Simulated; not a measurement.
The mean radii <r> (bohr) of the occupied orbitals of an atom or ion are listed with their occupations. Calculated with a radial shooting solver on a logarithmic mesh with Libxc functionals: Dirac Kohn-Sham, PBE, spin-unpolarised, spherical densities, point nucleus.

orbital     occ.      <r>
1s1/2          2  0.01342
2s1/2          2  0.05552
2p1/2          2  0.04491
2p3/2          4  0.05528
3s1/2          2   0.1444
3p1/2          2   0.1356
3p3/2          4   0.1541
3d3/2          4   0.1327
3d5/2          6   0.1381
4s1/2          2   0.3091
4p1/2          2   0.3066
4p3/2          4   0.3402
4d3/2          4   0.3332
4d5/2          6   0.3427
4f5/2    5.14286   0.3223
4f7/2    6.85714   0.3266

Name the element and its charge. Open shells, if any, are shared by 2j + 1.

Answer. Z = 93, neptunium, charge +35: Np35+ in [Kr] 4d10 4f12. The 1s radius gives Z: for a bare nucleus <r> = (2 gamma + 1)/(2Z) with gamma = sqrt(1 - (Z/c)^2), 0.01327 bohr for Z = 93, and screening makes it slightly larger (0.01342 here). The occupations add up to 58, and the charge is Z minus that.

Cost: the calculation behind this needed 0.15 s (wall time) on one thread (processor not recorded).
